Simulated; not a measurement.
```yaml
crystal:
  periodic: [false, false, false]
  atoms:
    - {symbol: Ru, position_ang: [0.549469, 0.309624, -0.754579]}
    - {symbol: C, position_ang: [-0.702051, -0.354182, 1.111242]}
    - {symbol: C, position_ang: [-2.140586, -0.702448, 1.138713]}
    - {symbol: C, position_ang: [0.328909, -1.335029, 0.823948]}
    - {symbol: C, position_ang: [1.613384, -0.783475, 0.879821]}
    - {symbol: C, position_ang: [1.335520, 0.681249, 1.295598]}
    - {symbol: C, position_ang: [-0.035565, 0.782757, 1.365435]}
    - {symbol: H, position_ang: [-2.747297, 0.215847, 1.046512]}
    - {symbol: H, position_ang: [-2.400415, -1.101058, 2.168361]}
    - {symbol: H, position_ang: [-2.453771, -1.461651, 0.458666]}
    - {symbol: H, position_ang: [0.220668, -2.400097, 0.601319]}
    - {symbol: H, position_ang: [2.632245, -1.127296, 0.793305]}
    - {symbol: H, position_ang: [2.093979, 1.444039, 1.392440]}
    - {symbol: H, position_ang: [-0.601113, 1.791055, 1.666883]}
    - {symbol: C, position_ang: [1.392129, -0.471892, -2.176797]}
    - {symbol: O, position_ang: [1.972476, -1.104530, -3.065689]}
    - {symbol: C, position_ang: [0.768862, 1.962410, -1.506141]}
    - {symbol: O, position_ang: [0.917208, 3.023394, -1.986938]}
    - {symbol: S, position_ang: [-1.589899, 0.088986, -1.908175]}
    - {symbol: H, position_ang: [-1.274550, 0.476099, -3.155514]}
basis:
  gaussian: {orbitals: STO-3G}
hamiltonian: {xc: {name: PBE0-DH}}
accuracy: high
scf: {omitted_lower_state_checks: [starts]}
output: {forces: true}
```

```sh
$ dft run in.yaml --threads 2 --pin off --events-out ev --progress --plain --max-ram 32768MiB --backend cuda --devices 0, --max-vram 18GiB
```

Shortened log:

```
Functional definition: PBE0-DH
  name "PBE0-DH"
  cite "Brémond & Adamo, J. Chem. Phys. 135, 024106 (2011) doi:10.1063/1.3604569"
  cite "Perdew, Burke & Ernzerhof, Phys. Rev. Lett. 77, 3865 (1996) doi:10.1103/PhysRevLett.77.3865"
  parameter a = 1/2
  parameter c = 1/8
  exchange = (1 - a)*pbe_x + a*exact_x
  correlation = (1 - c)*pbe_c + c*(mp2_os + mp2_ss)
these checks for a lower state are left out or cut short: starts
2340 factors; integrals over basis functions are off by at most 2.4e-8 eV
mean field evaluation 1: about -142762.4603 eV, gradient 3.1e1 eV
mean field evaluation 2: about -142762.8116 eV, gradient 3.1e1 eV
mean field evaluation 4: about -142765.4385 eV, gradient 1.9e1 eV
mean field evaluation 8: about -142766.3534 eV, gradient 3.0e-1 eV
mean field evaluation 16: about -142766.3503 eV, gradient 9.2e-4 eV
mean field evaluation 32: about -142766.3503 eV, gradient 5.5e-8 eV
mean field -142766.35028060 eV, -5246.5666023040 hartree, gradient 5.5e-8 eV, S^2 0.000000; 0 other end points of the search recorded, 0 dependent functions left out
29 core orbitals not correlated: weight in the atoms' cores, before any rotation towards them, 1.000 or more for the frozen orbitals, at most 0.000 for the correlated occupied ones
reference -142766.35028232 eV, -5246.5666023672 hartree; 37, 37 occupied and 28, 28 virtual orbitals, 2340 factors
second order -33.78948316 eV of doubles, -0.00000000 eV of singles
the calculation of the forces begins
Total energy: -142770.57396771 eV, -5246.7218199426 hartree
Atom 0 at     0.549469     0.309624    -0.754579 Å, force     0.834404     0.409995    -2.519536 eV/Å
Atom 1 at    -0.702051    -0.354182     1.111242 Å, force     0.416387    -4.991039    -2.183243 eV/Å
Atom 2 at    -2.140586    -0.702448     1.138713 Å, force    -1.801718     1.072163     3.316061 eV/Å
Atom 3 at     0.328909    -1.335029     0.823948 Å, force    -0.397849    -2.396217    -0.902907 eV/Å
Atom 4 at     1.613384    -0.783475     0.879821 Å, force    -0.393186     5.955142     0.631834 eV/Å
Atom 5 at     1.335520     0.681249     1.295598 Å, force     3.245024    -3.622532    -2.918554 eV/Å
Atom 6 at    -0.035565     0.782757     1.365435 Å, force    -3.089085     8.897151     2.801275 eV/Å
Atom 7 at    -2.747297     0.215847     1.046512 Å, force     0.086086    -0.474192    -0.413665 eV/Å
Atom 8 at    -2.400415    -1.101058     2.168361 Å, force     0.459162     0.411347    -1.122362 eV/Å
Atom 9 at    -2.453771    -1.461651     0.458666 Å, force    -0.050312    -0.595218    -1.225102 eV/Å
Atom 10 at     0.220668    -2.400097     0.601319 Å, force    -0.661262     0.198152     0.107259 eV/Å
Atom 11 at     2.632245    -1.127296     0.793305 Å, force     0.123535    -0.868568    -0.067623 eV/Å
Atom 12 at     2.093979     1.444039     1.392440 Å, force     0.111877     0.284401     0.531603 eV/Å
Atom 13 at    -0.601113     1.791055     1.666883 Å, force     1.726374    -2.948706    -0.845001 eV/Å
Atom 14 at     1.392129    -0.471892    -2.176797 Å, force     0.426902    -0.775176     0.463362 eV/Å
Atom 15 at     1.972476    -1.104530    -3.065689 Å, force    -1.561140     1.767456     2.290163 eV/Å
Atom 16 at     0.768862     1.962410    -1.506141 Å, force    -0.530533    -5.191348     2.682928 eV/Å
Atom 17 at     0.917208     3.023394    -1.986938 Å, force     0.358017     2.846300    -1.231500 eV/Å
Atom 18 at    -1.589899     0.088986    -1.908175 Å, force     0.465415    -0.036987     0.596219 eV/Å
Atom 19 at    -1.274550     0.476099    -3.155514 Å, force     0.231902     0.057874     0.008789 eV/Å
Dipole moment:     0.065749    -0.077616     0.649790 e Å
Checks for a lower state left out: starts
```

Run time 9 s (2 threads of AMD EPYC 7R13 on a shared host and a share (18 GiB) of an NVIDIA H100 80GB HBM3), peak host memory 1.1 GiB.

Correlated methods freeze 29 core orbitals; core or outer-core shells of Ru are correlated, in sets that lack core-valence functions.
